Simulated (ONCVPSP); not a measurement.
PBE ONCV dataset for Cs (Z = 55), fully relativistic all-electron reference.

ONCVPSP 4.0.1 was run on this input:

```
# ATOM AND REFERENCE CONFIGURATION
# atsym  z   nc   nv     iexc    psfile
  Cs 55.00    9    3        4      upf
#
#   n    l    f
    1    0    2.00
    2    0    2.00
    2    1    6.00
    3    0    2.00
    3    1    6.00
    3    2   10.00
    4    0    2.00
    4    1    6.00
    4    2   10.00
    5    0    2.00
    5    1    6.00
    6    0    1.00
#
# PSEUDOPOTENTIAL AND OPTIMIZATION
# lmax
    3
#
#   l,   rc,      ep,       ncon, nbas, qcut
    0    2.35    0.00    4    7    4.60
    1    3.00    0.00    4    9    5.00
    2    2.90    0.29    4    9    3.90
    3    2.60    0.14    4    9    4.20
#
# LOCAL POTENTIAL
# lloc, lpopt,  rc(5),   dvloc0
    4    5    2.30    0.00
#
# VANDERBILT-KLEINMAN-BYLANDER PROJECTORs
# l, nproj, debl
    0    2    1.50
    1    3    3.80
    2    2    0.50
    3    2    3.80
#
# MODEL CORE CHARGE
# icmod, fcfact, rcfact
    1    0.20    0.00
#
# LOG DERIVATIVE ANALYSIS
# epsh1, epsh2, depsh
   -2.00    5.00    0.02
#
# OUTPUT GRID
# rlmax, drl
    6.00    0.01
#
# TEST CONFIGURATIONS
# ncnf
    4
# nvcnf
#   n    l    f
    3
    5    0    2.00
    5    1    6.00
    6    0    0.00
#
    3
    5    0    2.00
    5    1    6.00
    6    0    0.50
#
    4
    5    0    2.00
    5    1    6.00
    6    0    0.00
    6    1    1.00
#
    3
    5    0    1.00
    5    1    6.00
    6    0    1.00
#
```

Command:

```bash
oncvpspr.x < Cs.dat > Cs.out
```

Resulting log (shortened: citation, most of the input echo, consistency checks and plot data are left out):

```
ONCVPSP  (Optimized Norm-Conservinng Vanderbilt PSeudopotential)
relativistic version 4.0.1

#   n    l    f        energy (Ha)
    1    0    2.00    -1.3145918D+03
    2    0    2.00    -2.0612850D+02
    2    1    6.00    -1.8096400D+02    -1.9390988D+02
    3    0    2.00    -4.2853606D+01
    3    1    6.00    -3.5270969D+01    -3.7751897D+01
    3    2   10.00    -2.5784655D+01    -2.6311318D+01
    4    0    2.00    -8.0864546D+00
    4    1    6.00    -5.7500419D+00    -6.2560203D+00
    4    2   10.00    -2.6911680D+00    -2.7751211D+00
    5    0    2.00    -9.8111269D-01
    5    1    6.00    -4.7820141D-01    -5.3807131D-01
    6    0    1.00    -7.6663052D-02

Reference configufation results
  iterations    27
  all-electron total energy (Ha)   -7.79027573D+03

Begin loop to  construct optimized pseudo wave functions
and semi-local pseudopoentials for all angular momenta

Calculating optimized projector #   1

 for l=   0

    Fraction of norm inside rc  0.857043
    Optimizing pswf for qcut=   4.60 a_B^-1,  ecut=  10.57 Ha
    Residual kinetic energy error=  3.26D-05 Ha

    Energy error per electron        Cutoff
         Ha          eV             Ha
         0.01000     0.27211        6.16
         0.00100     0.02721        8.17
         0.00010     0.00272        9.72
         0.00001     0.00027       18.76

Calculating optimized projector #   2

 for l=   0

    Fraction of norm inside rc  0.032230
    Optimizing pswf for qcut=   4.60 a_B^-1,  ecut=  10.57 Ha
    Residual kinetic energy error=  8.96D-06 Ha

    Energy error per electron        Cutoff
         Ha          eV             Ha
         0.01000     0.27211        3.37
         0.00100     0.02721        6.72
         0.00010     0.00272        8.75
         0.00001     0.00027       11.05

   Wellstate for l =  1  n =  9 kap= -2
     eigenvalue =   3.3218
     asymptotic potential =   3.8218
     half-point radius =  5.3563

   Wellstate for l =  1  n = 11 kap= -2
     eigenvalue =   7.1218
     asymptotic potential =   7.6218
     half-point radius =  5.0990

Calculating optimized projector #   1

 for l=   1

    Fraction of norm inside rc  0.877999
    Optimizing pswf for qcut=   5.00 a_B^-1,  ecut=  12.51 Ha
    Residual kinetic energy error=  1.86D-08 Ha

    Energy error per electron        Cutoff
         Ha          eV             Ha
         0.01000     0.27211        2.65
         0.00100     0.02721        4.03
         0.00010     0.00272        7.56
         0.00001     0.00027        9.30

Calculating optimized projector #   2

 for l=   1

    Fraction of norm inside rc  0.139310
    Optimizing pswf for qcut=   5.00 a_B^-1,  ecut=  12.51 Ha
    Residual kinetic energy error=  1.93D-05 Ha

    Energy error per electron        Cutoff
         Ha          eV             Ha
         0.01000     0.27211        6.33
         0.00100     0.02721        8.14
         0.00010     0.00272        9.78
         0.00001     0.00027       19.64

Calculating optimized projector #   3

 for l=   1

    Fraction of norm inside rc  0.115104
    Optimizing pswf for qcut=   5.00 a_B^-1,  ecut=  12.51 Ha
    Residual kinetic energy error=  2.35D-03 Ha

    Energy error per electron        Cutoff
         Ha          eV             Ha
         0.01000     0.27211       11.42
         0.00100     0.02721       14.03
         0.00010     0.00272       35.66
         0.00001     0.00027       50.21

   Wellstate for l =  1  n =  9 kap=  1
     eigenvalue =   3.2619

   Wellstate for l =  1  n = 11 kap=  1
     eigenvalue =   7.0975

Calculating optimized projector #   1

 for l=   1

    Fraction of norm inside rc  0.904518
    Optimizing pswf for qcut=   5.00 a_B^-1,  ecut=  12.51 Ha
    Residual kinetic energy error=  1.36D-08 Ha

    Energy error per electron        Cutoff
         Ha          eV             Ha
         0.01000     0.27211        3.03
         0.00100     0.02721        4.00
         0.00010     0.00272        6.30
         0.00001     0.00027        8.87

Calculating optimized projector #   2

 for l=   1

    Fraction of norm inside rc  0.143202
    Optimizing pswf for qcut=   5.00 a_B^-1,  ecut=  12.51 Ha
    Residual kinetic energy error=  1.66D-05 Ha

    Energy error per electron        Cutoff
         Ha          eV             Ha
         0.01000     0.27211        5.92
         0.00100     0.02721        7.75
         0.00010     0.00272        9.35
         0.00001     0.00027       18.42

Calculating optimized projector #   3

 for l=   1

    Fraction of norm inside rc  0.117664
    Optimizing pswf for qcut=   5.00 a_B^-1,  ecut=  12.51 Ha
    Residual kinetic energy error=  2.55D-03 Ha

    Energy error per electron        Cutoff
         Ha          eV             Ha
         0.01000     0.27211       11.40
         0.00100     0.02721       14.25
         0.00010     0.00272       40.53
         0.00001     0.00027       50.56

WARNING wellstate: moderately localized bound state found for n= 5 l=  2
WARNING scattering state with energy  0.05000000
WARNING will be used for the first projector

   Wellstate for l =  2  n =  5 kap= -3
     eigenvalue =   0.0500
     asymptotic potential =   0.5500
     half-point radius =  5.8181

   Wellstate for l =  2  n =  6 kap= -3
     eigenvalue =   0.5500
     asymptotic potential =   1.0500
     half-point radius =  5.7146

Calculating optimized projector #   1

 for l=   2

    Fraction of norm inside rc  0.447534
    Optimizing pswf for qcut=   3.90 a_B^-1,  ecut=   7.61 Ha
    Residual kinetic energy error=  1.62D-07 Ha

    Energy error per electron        Cutoff
         Ha          eV             Ha
         0.01000     0.27211        2.91
         0.00100     0.02721        4.25
         0.00010     0.00272        5.32
         0.00001     0.00027        6.33

Calculating optimized projector #   2

 for l=   2

    Fraction of norm inside rc  0.279979
    Optimizing pswf for qcut=   3.90 a_B^-1,  ecut=   7.61 Ha
    Residual kinetic energy error=  1.22D-06 Ha

    Energy error per electron        Cutoff
         Ha          eV             Ha
         0.01000     0.27211        3.39
         0.00100     0.02721        4.80
         0.00010     0.00272        5.90
         0.00001     0.00027        6.96

   Wellstate for l =  2  n =  5 kap=  2
     eigenvalue =   0.2900

   Wellstate for l =  2  n =  6 kap=  2
     eigenvalue =   0.5456

Calculating optimized projector #   1

 for l=   2

    Fraction of norm inside rc  0.458637
    Optimizing pswf for qcut=   3.90 a_B^-1,  ecut=   7.61 Ha
    Residual kinetic energy error=  2.31D-07 Ha

    Energy error per electron        Cutoff
         Ha          eV             Ha
         0.01000     0.27211        3.02
         0.00100     0.02721        4.39
         0.00010     0.00272        5.47
         0.00001     0.00027        6.45

Calculating optimized projector #   2

 for l=   2

    Fraction of norm inside rc  0.278483
    Optimizing pswf for qcut=   3.90 a_B^-1,  ecut=   7.61 Ha
    Residual kinetic energy error=  1.55D-06 Ha

    Energy error per electron        Cutoff
         Ha          eV             Ha
         0.01000     0.27211        3.48
         0.00100     0.02721        4.90
         0.00010     0.00272        6.07
         0.00001     0.00027        7.04

   Wellstate for l =  3  n =  4 kap= -4
     eigenvalue =   0.1400
     asymptotic potential =   0.6400
     half-point radius = 13.7872

   Wellstate for l =  3  n =  8 kap= -4
     eigenvalue =   3.9400
     asymptotic potential =   4.4400
     half-point radius =  4.7638

Calculating optimized projector #   1

 for l=   3

    Fraction of norm inside rc  0.025430
    Optimizing pswf for qcut=   4.20 a_B^-1,  ecut=   8.83 Ha
    Residual kinetic energy error=  5.31D-04 Ha

    Energy error per electron        Cutoff
         Ha          eV             Ha
         0.01000     0.27211        4.84
         0.00100     0.02721        8.12
         0.00010     0.00272       29.60
         0.00001     0.00027       50.47

Calculating optimized projector #   2

 for l=   3

    Fraction of norm inside rc  0.164119
    Optimizing pswf for qcut=   4.20 a_B^-1,  ecut=   8.83 Ha
    Residual kinetic energy error=  4.20D-01 Ha

    Energy error per electron        Cutoff
         Ha          eV             Ha
         0.01000     0.27211       61.28
         0.00100     0.02721       73.03
         0.00010     0.00272      105.64

   Wellstate for l =  3  n =  4 kap=  3
     eigenvalue =   0.1400

   Wellstate for l =  3  n =  8 kap=  3
     eigenvalue =   3.9399

Calculating optimized projector #   1

 for l=   3

    Fraction of norm inside rc  0.026208
    Optimizing pswf for qcut=   4.20 a_B^-1,  ecut=   8.83 Ha
    Residual kinetic energy error=  5.64D-04 Ha

    Energy error per electron        Cutoff
         Ha          eV             Ha
         0.01000     0.27211        4.93
         0.00100     0.02721        8.22
         0.00010     0.00272       30.74
         0.00001     0.00027       50.66

Calculating optimized projector #   2

 for l=   3

    Fraction of norm inside rc  0.164550
    Optimizing pswf for qcut=   4.20 a_B^-1,  ecut=   8.83 Ha
    Residual kinetic energy error=  4.21D-01 Ha

    Energy error per electron        Cutoff
         Ha          eV             Ha
         0.01000     0.27211       61.29
         0.00100     0.02721       73.05
         0.00010     0.00272      105.67

Construct Vanderbilt / Kleinmman-Bylander projectors

B matrix Hermiticity error, ll=  0  kap= -1
   1   2    3.8925D-05

  Orthonormal projector coefficients  5.0543E+00  5.3697E-01

B matrix Hermiticity error, ll=  1  kap= -2
   1   2   -1.8310D-04
   1   3   -4.3047D-04
   2   3   -1.6798D-04

  Orthonormal projector coefficients  3.9690E+00  1.3851E+00  2.6664E-01

B matrix Hermiticity error, ll=  1  kap=  1
   1   2   -2.0123D-04
   1   3   -4.5634D-04
   2   3   -1.7521D-04

  Orthonormal projector coefficients  3.6566E+00  1.2747E+00  2.4925E-01

B matrix Hermiticity error, ll=  2  kap= -3
   1   2    2.3915D-05

  Orthonormal projector coefficients  1.0265E+00  1.2679E-01

B matrix Hermiticity error, ll=  2  kap=  2
   1   2    2.4164D-05

  Orthonormal projector coefficients  1.0085E+00  1.2508E-01

B matrix Hermiticity error, ll=  3  kap= -4
   1   2   -1.9676D-05

  Orthonormal projector coefficients  6.4666E+01 -1.7078E+00

B matrix Hermiticity error, ll=  3  kap=  3
   1   2   -2.0505D-05

  Orthonormal projector coefficients  6.5160E+01 -1.7248E+00

 Orthonormal scalar projector coefficients, l =  1
  3.8624E+00  1.3495E+00  2.6183E-01  3.0422E-04  5.7621E-05  5.4342E-06

 Orthonormal spin-orbit projector coefficients, l =  1
  2.7232E-01  6.4664E-02 -4.7084E-02  5.5796E-03 -1.9101E-03 -1.1769E-04

 Orthonormal scalar projector coefficients, l =  2
  1.0191E+00  1.2620E-01  9.8472E-05  2.1495E-06

 Orthonormal spin-orbit projector coefficients, l =  2
  1.4752E-02 -8.8732E-03  2.0484E-03 -4.5121E-05

 Orthonormal scalar projector coefficients, l =  3
  6.4877E+01 -1.7151E+00  9.9039E-05 -9.6895E-07

 Orthonormal spin-orbit projector coefficients, l =  3
 -1.5602E-01  1.5639E-02  4.3173E-03 -1.1262E-04

Model core correction analysis
  based on d2Exc/dn_idn_j

d2excae - all-electron derivatives

   -1.989104D-02   -1.614210D-02   -7.708950D-04
   -1.618949D-02   -1.532190D-02   -6.162746D-04
   -8.784876D-04   -8.230676D-04   -1.231868D-04

d2excps - pseudofunction derivatives with no core correction

   -3.098146D-02   -2.431775D-02   -1.419463D-03
   -2.435808D-02   -2.172342D-02   -1.190905D-03
   -1.509245D-03   -1.363263D-03   -2.177195D-04

rms 2nd derivative error    5.763809E-03

Polynomial model core charge

d2excps - pseudofunction derivatives with core correction

   -2.370570D-02   -2.004514D-02   -8.971738D-04
   -2.008386D-02   -1.929923D-02   -8.715596D-04
   -9.848905D-04   -1.040153D-03   -1.810295D-04

rms 2nd derivative error    2.601572E-03

Pseudoatom total energy  -20.526218

Diagnostic tests using Vanderbilt-Kleinman-Bylander pseudopotentials
  relativistic with J = L +/- 1/2 projectors

   l  kap   rcore       rmatch      e in        delta e    norm test   slope test

   0  -1   2.3593867   2.4310228  -0.9811127  -0.0000003   1.0000708   1.0000735
   0  -1   2.3593867   2.4310228  -0.0766631   0.0000007   1.0000257   1.0000216

   1  -2   3.0152015   3.1067496  -0.4782014  -0.0000003   1.0000059   1.0000092
   1   1   3.0152015   3.1067496  -0.5380713   0.0000001   1.0000087   1.0000083
   1  -2   3.0152015   3.1067496   3.3217986   0.0000251   1.0001496   1.0001496
   1   1   3.0152015   3.1067496   3.2975391   0.0000312   1.0001550   1.0001550
   1  -2   3.0152015   3.1067496   7.1217986   0.0000183   1.0001059   1.0001059
   1   1   3.0152015   3.1067496   7.0970610   0.0000296   1.0000938   1.0000938

   2  -3   2.9088978   2.9972182   0.0500000   0.0000005   1.0000458   1.0000458
   2   2   2.9088978   2.9972182   0.0455699   0.0000010   1.0000463   1.0000463
   2  -3   2.9088978   2.9972182   0.5500000   0.0000004   1.0000933   1.0000933
   2   2   2.9088978   2.9972182   0.5448818   0.0000004   1.0000940   1.0000940

   3  -4   2.6119497   2.6912541   0.1400000   0.0000010   0.9999369   0.9999369
   3   3   2.6119497   2.6912541   0.1399310   0.0000020   0.9999351   0.9999351
run_diag_r: lschvkbbe ERROR   2   3  -4  60  3.94000000E+00  4.38400000E+00
   3  -4   2.6119497   2.6912541   3.9400000   0.4440000   4.4787141   3.6565643
run_diag_r: lschvkbbe ERROR   2   3   3  60  3.93821210E+00  4.38203331E+00
   3   3   2.6119497   2.6912541   3.9382121   0.4438212   4.4847974   3.4665307

Diagnostic tests using Vanderbilt-Kleinman-Bylander pseudopotentials
  relativistic with scalar and spin-orbit non-local projectors

   l  kap   rcore       rmatch      e in        delta e    norm test   slope test

   0  -1   2.3593867   2.4310228  -0.9811127  -0.0000003   1.0000708   1.0000735
   0  -1   2.3593867   2.4310228  -0.0766631   0.0000007   1.0000257   1.0000216

   1  -2   3.0152015   3.1067496  -0.4782014  -0.0000435   1.0000007   0.9999322
   1   1   3.0152015   3.1067496  -0.5380713  -0.0000470   0.9999954   0.9999288
   1  -2   3.0152015   3.1067496   3.3217986  -0.0000062   1.0001331   1.0001331
   1   1   3.0152015   3.1067496   3.2975391  -0.0000024   1.0001338   1.0001338
   1  -2   3.0152015   3.1067496   7.1217986  -0.0000115   1.0001111   1.0001111
   1   1   3.0152015   3.1067496   7.0970610  -0.0000108   1.0000980   1.0000980

   2  -3   2.9088978   2.9972182   0.0500000  -0.0000198   1.0000413   1.0000413
   2   2   2.9088978   2.9972182   0.0455699  -0.0000191   1.0000416   1.0000416
   2  -3   2.9088978   2.9972182   0.5500000  -0.0000117   1.0000816   1.0000816
   2   2   2.9088978   2.9972182   0.5448818  -0.0000111   1.0000821   1.0000821

   3  -4   2.6119497   2.6912541   0.1400000  -0.0000347   0.9999410   0.9999410
   3   3   2.6119497   2.6912541   0.1399310  -0.0000587   0.9999347   0.9999347
run_diag_r: lschvkbbe ERROR   2   3  -4  60  3.94000000E+00  4.38400000E+00
   3  -4   2.6119497   2.6912541   3.9400000   0.4440000   4.4785675   3.6576086
run_diag_r: lschvkbbe ERROR   2   3   3  60  3.93821210E+00  4.38203331E+00
   3   3   2.6119497   2.6912541   3.9382121   0.4438212   4.4850874   3.4651674

Ghost test for J = L + 1/2

 Testing for bound ghosts
   n   l    E NL Schr. Eq   E Basis Diag.   E Cutoff

   1   0       -0.981113       -0.981110     34.01
   2   0       -0.076662       -0.013916     34.01

   2   1       -0.478202       -0.478197     55.15

   3   2       -0.013598        0.006048     52.26

 Testing for highly-localized positive-energy ghosts
       l    <radius>/rc     E Basis Diag.   E Cutoff

       0        0.943544        5.576841     34.01  WARNING - GHOST(+)

       3        0.830946       21.399958     71.93  WARNING - GHOST(+)

       3        0.992261       31.962503     71.93  WARNING - GHOST(+)

       3        0.481197       45.982649     71.93  WARNING - GHOST(+)

       3        0.704842      103.541948     71.93  WARNING - GHOST(+)

Ghost test for J = L - 1/2

 Testing for bound ghosts
   n   l    E NL Schr. Eq   E Basis Diag.   E Cutoff

   1   0       -0.981113       -0.981110     34.01
   2   0       -0.076662       -0.013916     34.01

   2   1       -0.538071       -0.538069     55.15

   3   2       -0.014941        0.003329     52.26

 Testing for highly-localized positive-energy ghosts
       l    <radius>/rc     E Basis Diag.   E Cutoff

       0        0.943544        5.576841     34.01  WARNING - GHOST(+)

       3        0.825855       21.405092     71.93  WARNING - GHOST(+)

       3        0.996320       31.972194     71.93  WARNING - GHOST(+)

       3        0.479430       45.997205     71.93  WARNING - GHOST(+)

       3        0.705407      103.986903     71.93  WARNING - GHOST(+)

Test configuration 0

   n   l kap    f        eae           eps        diff
   1   0  -1  2.0000-1314.59176025
   2   0  -1  2.0000 -206.12850442
   2   1  -2  4.0000 -180.96400131
   2   1   1  2.0000 -193.90987737
   3   0  -1  2.0000  -42.85360588
   3   1  -2  4.0000  -35.27096889
   3   1   1  2.0000  -37.75189665
   3   2  -3  6.0000  -25.78465512
   3   2   2  4.0000  -26.31131762
   4   0  -1  2.0000   -8.08645460
   4   1  -2  4.0000   -5.75004193
   4   1   1  2.0000   -6.25602029
   4   2  -3  6.0000   -2.69116805
   4   2   2  4.0000   -2.77512107
   5   0  -1  2.0000   -0.98111269   -0.98111301   -3.27E-07
   5   1  -2  4.0000   -0.47820141   -0.47820168   -2.70E-07
   5   1   1  2.0000   -0.53807131   -0.53807123    8.18E-08
   6   0  -1  1.0000   -0.07666305   -0.07666239    6.57E-07

    Total energies and differences
      AE_ref= -7.79027573E+03  AE_tst= -7.79027573E+03  dif=  0.00E+00
      PS_ref= -2.05262181E+01  PS_tst= -2.05262181E+01  dif=  2.13E-14
      PSP excitation error= -2.13E-14

Test configuration 1

   n   l kap    f        eae           eps        diff
   1   0  -1  2.0000-1314.78477428
   2   0  -1  2.0000 -206.32139586
   2   1  -2  4.0000 -181.15687870
   2   1   1  2.0000 -194.10275517
   3   0  -1  2.0000  -43.04647380
   3   1  -2  4.0000  -35.46383239
   3   1   1  2.0000  -37.94476582
   3   2  -3  6.0000  -25.97752733
   3   2   2  4.0000  -26.50419096
   4   0  -1  2.0000   -8.27908948
   4   1  -2  4.0000   -5.94261685
   4   1   1  2.0000   -6.44862262
   4   2  -3  6.0000   -2.88362090
   4   2   2  4.0000   -2.96758558
   5   0  -1  2.0000   -1.17234943   -1.17232976    1.97E-05
   5   1  -2  4.0000   -0.66721613   -0.66715718    5.89E-05
   5   1   1  2.0000   -0.72776907   -0.72772227    4.68E-05
   6   0  -1  0.0000   -0.20716771   -0.20716771    0.00E+00

    Total energies and differences
      AE_ref= -7.79027573E+03  AE_tst= -7.79013378E+03  dif=  1.42E-01
      PS_ref= -2.05262181E+01  PS_tst= -2.03842617E+01  dif=  1.42E-01
      PSP excitation error= -1.94E-07

Test configuration 2

   n   l kap    f        eae           eps        diff
   1   0  -1  2.0000-1314.68159598
   2   0  -1  2.0000 -206.21829244
   2   1  -2  4.0000 -181.05378464
   2   1   1  2.0000 -193.99966104
   3   0  -1  2.0000  -42.94338346
   3   1  -2  4.0000  -35.36074489
   3   1   1  2.0000  -37.84167480
   3   2  -3  6.0000  -25.87443432
   3   2   2  4.0000  -26.40109726
   4   0  -1  2.0000   -8.17614450
   4   1  -2  4.0000   -5.83970965
   4   1   1  2.0000   -6.34569818
   4   2  -3  6.0000   -2.78078977
   4   2   2  4.0000   -2.86474720
   5   0  -1  2.0000   -1.07029794   -1.07029232    5.62E-06
   5   1  -2  4.0000   -0.56662662   -0.56660716    1.95E-05
   5   1   1  2.0000   -0.62673514   -0.62672015    1.50E-05
   6   0  -1  0.5000   -0.14084986   -0.14084971    1.49E-07

    Total energies and differences
      AE_ref= -7.79027573E+03  AE_tst= -7.79022169E+03  dif=  5.40E-02
      PS_ref= -2.05262181E+01  PS_tst= -2.04721773E+01  dif=  5.40E-02
      PSP excitation error=  5.47E-08

Test configuration 3

   n   l kap    f        eae           eps        diff
   1   0  -1  2.0000-1314.63839529
   2   0  -1  2.0000 -206.17514168
   2   1  -2  4.0000 -181.01061223
   2   1   1  2.0000 -193.95648222
   3   0  -1  2.0000  -42.90030506
   3   1  -2  4.0000  -35.31766391
   3   1   1  2.0000  -37.79859232
   3   2  -3  6.0000  -25.83135318
   3   2   2  4.0000  -26.35801528
   4   0  -1  2.0000   -8.13308676
   4   1  -2  4.0000   -5.79663925
   4   1   1  2.0000   -6.30263234
   4   2  -3  6.0000   -2.73770066
   4   2   2  4.0000   -2.82165928
   5   0  -1  2.0000   -1.02729477   -1.02706598    2.29E-04
   5   1  -2  4.0000   -0.52306234   -0.52281769    2.45E-04
   5   1   1  2.0000   -0.58334629   -0.58310173    2.45E-04
   6   0  -1  0.0000   -0.09909231   -0.20716771   -1.08E-01
   6   1  -2  0.6667   -0.04674660   -0.04675000   -3.40E-06
   6   1   1  0.3333   -0.04940693   -0.04944203   -3.51E-05

    Total energies and differences
      AE_ref= -7.79027573E+03  AE_tst= -7.79022545E+03  dif=  5.03E-02
      PS_ref= -2.05262181E+01  PS_tst= -2.04760101E+01  dif=  5.02E-02
      PSP excitation error=  7.47E-05

Test configuration 4

   n   l kap    f        eae           eps        diff
   1   0  -1  2.0000-1315.03360921
   2   0  -1  2.0000 -206.56653784
   2   1  -2  4.0000 -181.40203720
   2   1   1  2.0000 -194.34802227
   3   0  -1  2.0000  -43.29043328
   3   1  -2  4.0000  -35.70773778
   3   1   1  2.0000  -38.18879794
   3   2  -3  6.0000  -26.22155213
   3   2   2  4.0000  -26.74824569
   4   0  -1  2.0000   -8.51794222
   4   1  -2  4.0000   -6.18036911
   4   1   1  2.0000   -6.68690165
   4   2  -3  6.0000   -3.11825343
   4   2   2  4.0000   -3.20253856
   5   0  -1  1.0000   -1.35389008   -1.35461363   -7.24E-04
   5   1  -2  4.0000   -0.82414560   -0.82513093   -9.85E-04
   5   1   1  2.0000   -0.89088866   -0.89228788   -1.40E-03
   6   0  -1  1.0000   -0.27249420   -0.27252398   -2.98E-05

    Total energies and differences
      AE_ref= -7.79027573E+03  AE_tst= -7.78911250E+03  dif=  1.16E+00
      PS_ref= -2.05262181E+01  PS_tst= -1.93627008E+01  dif=  1.16E+00
      PSP excitation error= -2.86E-04
```

The run took about 7.4 s on one core of a shared server CPU.
